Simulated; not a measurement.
Es+, configuration [Hg] 5f11 6p5.5 7s1.5 (fractional occupations, a model configuration).

Method: scalar-relativistic Kohn-Sham, r2SCAN, spin-polarised, spherical densities, finite nucleus; open shells are filled with parallel spins first (spin-orbit coupling, left out, can overturn this in heavy ions); meta-GGA in the generalised Kohn-Sham scheme; Fermi nuclear charge, rms radius 5.85 fm (estimated from 0.836 A^(1/3) + 0.57 fm); computed with a radial shooting solver on a logarithmic mesh with Libxc functionals.

Energy parts (eV):
| part | energy |
|---|---|
| total | -919688.99 |
| kinetic | 1117710.31 |
| electron-nucleus | -2360698.78 |
| Hartree | 337993.99 |
| exchange-correlation | -14694.51 |

Orbitals (lengths in bohr, moments of r in powers of bohr; r(90%) holds 90 % of the orbital's charge):
| orbital | occ. | eigenvalue (eV) | <r^2> | <r^4> | r(90%) | <r> |
|---|---|---|---|---|---|---|
| 1s up | 1 | -139145.2 | 0.0002114 | 1.313e-07 | 0.0228 | 0.01220 |
| 1s down | 1 | -139145.1 | 0.0002114 | 1.313e-07 | 0.0228 | 0.01220 |
| 2s up | 1 | -26823.61 | 0.003124 | 0.00001729 | 0.0802 | 0.05114 |
| 2s down | 1 | -26823.60 | 0.003124 | 0.00001729 | 0.0802 | 0.05114 |
| 2p up | 3 | -21660.59 | 0.002917 | 0.00001709 | 0.0799 | 0.04873 |
| 2p down | 3 | -21660.56 | 0.002917 | 0.00001709 | 0.0799 | 0.04873 |
| 3s up | 1 | -6950.940 | 0.02003 | 0.0006069 | 0.194 | 0.1321 |
| 3s down | 1 | -6950.339 | 0.02003 | 0.0006068 | 0.194 | 0.1321 |
| 3p up | 3 | -5537.629 | 0.02218 | 0.0007704 | 0.207 | 0.1381 |
| 3p down | 3 | -5536.986 | 0.02217 | 0.0007703 | 0.207 | 0.1381 |
| 3d up | 5 | -4443.785 | 0.01862 | 0.0006030 | 0.195 | 0.1263 |
| 3d down | 5 | -4443.287 | 0.01862 | 0.0006029 | 0.195 | 0.1263 |
| 4s up | 1 | -1859.098 | 0.09095 | 0.01179 | 0.406 | 0.2840 |
| 4s down | 1 | -1858.799 | 0.09097 | 0.01180 | 0.406 | 0.2840 |
| 4p up | 3 | -1397.520 | 0.1083 | 0.01702 | 0.445 | 0.3089 |
| 4p down | 3 | -1397.330 | 0.1083 | 0.01702 | 0.445 | 0.3089 |
| 4d up | 5 | -978.7172 | 0.1173 | 0.02101 | 0.471 | 0.3195 |
| 4d down | 5 | -978.4745 | 0.1173 | 0.02100 | 0.471 | 0.3195 |
| 4f up | 7 | -553.2426 | 0.1118 | 0.02171 | 0.476 | 0.3101 |
| 4f down | 7 | -552.7316 | 0.1117 | 0.02167 | 0.476 | 0.3101 |
| 5s up | 1 | -433.1781 | 0.3764 | 0.1977 | 0.817 | 0.5804 |
| 5s down | 1 | -431.5228 | 0.3752 | 0.1964 | 0.816 | 0.5795 |
| 5p up | 3 | -286.8894 | 0.4838 | 0.3328 | 0.932 | 0.6567 |
| 5p down | 3 | -284.6576 | 0.4821 | 0.3305 | 0.930 | 0.6555 |
| 5d up | 5 | -144.2585 | 0.6546 | 0.6452 | 1.10 | 0.7593 |
| 5d down | 5 | -141.6130 | 0.6527 | 0.6427 | 1.10 | 0.7580 |
| 5f up | 7 | -14.5828 | 1.562 | 5.489 | 1.81 | 1.126 |
| 5f down | 4 | -12.0113 | 1.644 | 6.440 | 1.86 | 1.148 |
| 6s up | 1 | -69.2776 | 1.821 | 4.785 | 1.82 | 1.276 |
| 6s down | 1 | -66.8021 | 1.842 | 4.912 | 1.83 | 1.283 |
| 6p up | 3 | -34.8109 | 2.910 | 12.91 | 2.33 | 1.606 |
| 6p down | 2.5 | -32.9607 | 2.968 | 13.44 | 2.35 | 1.622 |
| 6d up | 0 | -7.5722 | 9.049 | 146.5 | 4.33 | 2.774 |
| 6d down | 0 | -6.6241 | 9.860 | 176.5 | 4.53 | 2.890 |
| 7s up | 1 | -10.5497 | 13.28 | 259.4 | 4.96 | 3.446 |
| 7s down | 0.5 | -9.6217 | 14.15 | 299.9 | 5.15 | 3.551 |
| 7p up | 0 | -5.4097 | 21.44 | 660.8 | 6.25 | 4.391 |
| 7p down | 0 | -4.9689 | 23.13 | 767.4 | 6.48 | 4.566 |

The highest occupied level is 7s down at -9.622 eV. Spin moment in Bohr magnetons: 4.

Time and hardware: the calculation behind this took 0.34 s of wall time on one thread (processor not recorded).
